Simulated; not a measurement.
Results of a calculation; reference values are marked as such.
All-electron atom: No IV in [Rn] 5f13 (the NIST ground configuration). Code: a radial shooting solver on a logarithmic mesh with Libxc functionals. Model: Dirac Kohn-Sham, LDA (Slater exchange, Perdew-Wang correlation), spin-unpolarised, spherical densities, finite nucleus; open shells fill j = l - 1/2 first; Fermi nuclear charge, rms radius 5.9 fm (estimated from 0.836 A^(1/3) + 0.57 fm).

Unscreened Slater integrals over Kohn-Sham orbitals (cm^-1). Large and small components are both included.

\begin{tabular}{lr}
integral & value \\ \hline
F0(5f7/2,5f7/2) & 194920 \\
F2(5f7/2,5f7/2) & 96282 \\
F4(5f7/2,5f7/2) & 62822 \\
F6(5f7/2,5f7/2) & 46130 \\
F0(5f7/2,5f5/2) & 197910 \\
F2(5f7/2,5f5/2) & 97835 \\
F4(5f7/2,5f5/2) & 63884 \\
G2(5f7/2,5f5/2) & 97648 \\
G4(5f7/2,5f5/2) & 63785 \\
G6(5f7/2,5f5/2) & 46862 \\
F0(5f7/2,6p3/2) & 144570 \\
F2(5f7/2,6p3/2) & 60130 \\
G2(5f7/2,6p3/2) & 35903 \\
G4(5f7/2,6p3/2) & 26889 \\
F0(5f7/2,6p1/2) & 164790 \\
G4(5f7/2,6p1/2) & 39737 \\
F0(5f5/2,5f5/2) & 201030 \\
F2(5f5/2,5f5/2) & 99555 \\
F4(5f5/2,5f5/2) & 65083 \\
F0(5f5/2,6p3/2) & 145640 \\
F2(5f5/2,6p3/2) & 59315 \\
G2(5f5/2,6p3/2) & 33925 \\
G4(5f5/2,6p3/2) & 25636 \\
F0(5f5/2,6p1/2) & 166410 \\
G2(5f5/2,6p1/2) & 52848 \\
F0(6p3/2,6p3/2) & 125120 \\
F2(6p3/2,6p3/2) & 68510 \\
F0(6p3/2,6p1/2) & 135200 \\
G2(6p3/2,6p1/2) & 66740 \\
F0(6p1/2,6p1/2) & 149610 \\
\end{tabular}

The calculation behind this took 0.24 s of wall time on one thread (processor not recorded).
